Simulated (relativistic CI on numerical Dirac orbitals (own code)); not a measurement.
## Electric-dipole transitions in Ts43+

These numbers are calculated, not measured: Dirac-Coulomb-Breit CI, KLI orbitals optimised for each configuration, model QED, unscaled Slater integrals (own radial code, finite nucleus).

Configurations in the expansion (outside the closed core [Kr] 4d10 4f14): 5s²5p⁶5d⁶, 5s²5p⁶5d⁵5f, 5s²5p⁵5d⁷, 5s²5p⁴5d⁸, 5s²5p⁶5d⁵5g, 5s²5p⁶5d⁵6s, 5s5p⁶5d⁷, 5s²5p⁶5d⁴5f6s, 5s²5p⁶5d⁴6s², 5s²5p⁶5d⁵6p, 5p⁶5d⁸, 5s²5p⁶5d⁵6d, 5s²5p⁶5d⁵7s, 5s5p⁶5d⁵6s², 5s5p⁶5d⁶6s, 5p⁶5d⁷6s. Levels of other configurations are missing.

```tsv
λ vac (nm)	Lower	Upper	A (s⁻¹)	log gf	S velocity/length
3.9276	5s²5p⁶5d⁶ ³F4 [1]	5s²5p⁶5d⁵5f ³D°3 [187]	9.46e+11	0.19	0.73
3.9393	5s²5p⁶5d⁶ ³P2 [2]	5s²5p⁶5d⁵5f ³D°2 [193]	1.98e+12	0.36	0.69
3.9470	5s²5p⁶5d⁶ ³P2 [2]	5s²5p⁶5d⁵5f ³P°1 [191]	9.64e+12	0.83	0.71
3.9486	5s²5p⁶5d⁶ ³P0 [3]	5s²5p⁶5d⁵5f ³D°1 [198]	8.68e+12	0.78	0.72
3.9520	5s²5p⁶5d⁶ ³P2 [2]	5s²5p⁶5d⁵5f ³F°3 [188]	7.70e+12	1.10	0.72
3.9521	5s²5p⁶5d⁶ ³P0 [3]	5s²5p⁶5d⁵5f ⁷F°1 [197]	1.84e+12	0.11	0.71
3.9523	5s²5p⁶5d⁶ ³F4 [1]	5s²5p⁶5d⁵5f ³F°4 [183]	1.07e+13	1.35	0.71
3.9587	5s²5p⁶5d⁶ ³F4 [1]	5s²5p⁶5d⁵5f ³H°5 [182]	3.88e+11	0.00	0.70
3.9595	5s²5p⁶5d⁶ ³P2 [2]	5s²5p⁶5d⁵5f ³D°3 [187]	1.60e+12	0.42	0.71
3.9646	5s²5p⁶5d⁶ ³P2 [2]	5s²5p⁶5d⁵5f ³P°2 [185]	7.72e+12	0.96	0.72
3.9652	5s²5p⁶5d⁶ ³F4 [1]	5s²5p⁶5d⁵5f ³G°5 [179]	9.82e+12	1.41	0.71
3.9656	5s²5p⁶5d⁶ ³F4 [1]	5s²5p⁶5d⁵5f ³D°3 [178]	8.48e+12	1.15	0.71
4.0633	5s²5p⁶5d⁶ ³F4 [1]	5s²5p⁶5d⁵5f ³F°4 [157]	4.30e+11	-0.02	0.72
4.8245	5s²5p⁶5d⁶ ³G5 [7]	5s²5p⁶5d⁵5f ⁵F°5 [169]	5.70e+11	0.34	0.69
4.8246	5s²5p⁶5d⁶ ⁵D3 [4]	5s²5p⁶5d⁵5f ³F°4 [157]	7.56e+11	0.38	0.66
4.8319	5s²5p⁶5d⁶ ³G5 [7]	5s²5p⁶5d⁵5f ³H°6 [167]	4.62e+11	0.32	0.64
4.8327	5s²5p⁶5d⁶ ³H6 [8]	5s²5p⁶5d⁵5f ⁵F°5 [169]	8.37e+11	0.51	0.66
4.8401	5s²5p⁶5d⁶ ³H6 [8]	5s²5p⁶5d⁵5f ³H°6 [167]	6.31e+11	0.46	0.67
4.8654	5s²5p⁶5d⁶ ³G5 [7]	5s²5p⁶5d⁵5f ³F°4 [162]	7.40e+11	0.37	0.65
4.8769	5s²5p⁶5d⁶ ³D3 [10]	5s²5p⁶5d⁵5f ³F°4 [168]	7.29e+11	0.37	0.68
4.8883	5s²5p⁶5d⁶ ⁵D4 [5]	5s²5p⁶5d⁵5f ³H°5 [148]	4.81e+11	0.28	0.69
4.8919	5s²5p⁶5d⁶ ¹G4 [13]	5s²5p⁶5d⁵5f ³H°5 [182]	7.69e+11	0.48	0.69
4.9065	5s²5p⁶5d⁶ ³H6 [8]	5s²5p⁶5d⁵5f ³K°7 [155]	8.59e+11	0.67	0.67
4.9119	5s²5p⁶5d⁶ ³F4 [1]	5s²5p⁶5d⁵5f ³G°5 [54]	7.66e+11	0.48	0.67
4.9136	5s²5p⁶5d⁶ ³G5 [7]	5s²5p⁶5d⁵5f ³I°6 [153]	4.62e+11	0.34	0.70
4.9298	5s²5p⁶5d⁶ ⁵D4 [5]	5s²5p⁶5d⁵5f ³F°4 [142]	4.24e+11	0.14	0.70
4.9320	5s²5p⁶5d⁶ ³P2 [2]	5s²5p⁶5d⁵5f ³G°3 [57]	6.95e+11	0.25	0.72
4.9357	5s²5p⁶5d⁶ ³P2 [2]	5s²5p⁶5d⁵5f ³D°2 [56]	6.88e+11	0.10	0.64
4.9570	5s²5p⁶5d⁶ ³F4 [1]	5s²5p⁵5d⁷ ³F°4 [52]	6.62e+11	0.34	0.76
4.9746	5s²5p⁶5d⁶ ³F4 [1]	5s²5p⁵5d⁷ ³D°3 [51]	6.51e+11	0.23	0.64
```

Terms are leading LS components. Brackets give the number of a level in order of energy, since labels repeat. The list gives strong lines, with weight on those to low levels, among the lowest 200 of 2842 levels, so that lines to higher ones, which can be the strongest, are missing. Levels whose partners in the same complex of configurations lie outside the list can be far off, and so can their lines. Rates are taken at the computed energies, electric ones in the length gauge. A velocity-to-length ratio far from 1 marks an uncertain rate.

At this charge energies of transitions that change n are usually good to better than 1 %, and those within a shell (Δn = 0) to a few per cent.

LS names give the leading component of a level, which can be under half, so a name can repeat, a term be missing and a line seem to break the LS rules.

The run behind this took 3.8 s of wall time on one thread (processor not recorded).
